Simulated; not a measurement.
Values are calculated unless marked as measured or tabulated.
Rn XL, 47 electrons, occupied as [Kr] 4d10 4f1 (the NIST ground configuration).

Level of theory: scalar-relativistic Kohn-Sham, PBE, spin-unpolarised, spherical densities, point nucleus (a radial shooting solver on a logarithmic mesh with Libxc functionals).

Energy parts (Ry):
part                        energy
total                  -45332.5652
kinetic                 52289.0008
electron-nucleus      -107981.4625
Hartree                 11065.7877
exchange-correlation     -705.8912

Orbitals (lengths in bohr, moments of r in powers of bohr; r(max) is where P^2 peaks):
1s: occ. 2; eigenvalue (Ry) -7370.185; r(max) 0.009115
2s: occ. 2; eigenvalue (Ry) -1439.977; r(max) 0.05339
2p: occ. 6; eigenvalue (Ry) -1238.635; r(max) 0.04491
3s: occ. 2; eigenvalue (Ry) -442.5885; r(max) 0.1504
3p: occ. 6; eigenvalue (Ry) -385.5181; r(max) 0.1515
3d: occ. 10; eigenvalue (Ry) -331.5757; r(max) 0.1236
4s: occ. 2; eigenvalue (Ry) -184.8718; r(max) 0.3268
4p: occ. 6; eigenvalue (Ry) -164.6875; r(max) 0.3424
4d: occ. 10; eigenvalue (Ry) -143.6196; r(max) 0.3394
4f: occ. 1; eigenvalue (Ry) -122.7983; r(max) 0.2844

The highest occupied level is 4f at -1670.8 eV. For comparison, the ionisation energy in NIST's Atomic Spectra Database is 1720 eV (theoretical). In exact Kohn-Sham theory the highest level is minus the ionisation energy, but local and semilocal functionals leave it too shallow, through self-interaction and a potential that decays too fast; potentials with the right tail come closer.

Beside tabulated values, note that spin-unpolarised runs miss the spin-polarisation part of the exchange energy of open shells, and scalar-relativistic runs lack spin-orbit coupling.

The calculation behind this took 0.16 s of wall time on one thread (processor not recorded).
